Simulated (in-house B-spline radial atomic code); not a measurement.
RPA and G0W0 for the curium ion Cm⁺, [Rn] 5f7 7s2, highest spin, as one setting changes: the share of exact exchange in the PBE hybrid start. A dash marks a level of low quasi-particle weight. Computed with a B-spline radial code for spherical atoms: all electrons, scalar-relativistic (spin-free one-electron X2C), finite nucleus, each spin shell either full or empty, empty states to l = 9 with an (l + 1/2)⁻⁴ tail; G0W0 by contour deformation at full frequency.

Without the two-electron picture change, the correlation of inner shells comes somewhat too large for so heavy an element.

```tsv
share of exact exchange in the PBE hybrid start	mean-field level (eV)	G0W0 level (eV)	RPA correlation (Eh)
0.2	-10.659	7s down -13.252	-8.7538
0.3	?	?	?
0.4	-11.147	7s down -13.205	-8.6329
0.5	-11.389	7s down -13.181	-8.5755
0.6	?	?	?
0.7	-11.869	7s down -13.133	-8.4658
0.8	-12.106	7s down -13.110	-8.4131
0.9	-12.342	7s down -13.086	-8.3618
1	-12.576	7s down -13.063	-8.3117
```

(1) What belongs in the row for 0.3?

(2) What belongs in the row for 0.6?

## Answers

(1) mean-field level (eV): -10.904; G0W0 level (eV): 7s down -13.229; RPA correlation (Eh): -8.6922.

(2) mean-field level (eV): -11.630; G0W0 level (eV): 7s down -13.157; RPA correlation (Eh): -8.5198.

Run times: 5 timed runs behind this took 13 to 14 s of wall time each (median 14 s), on one thread (processor not recorded).
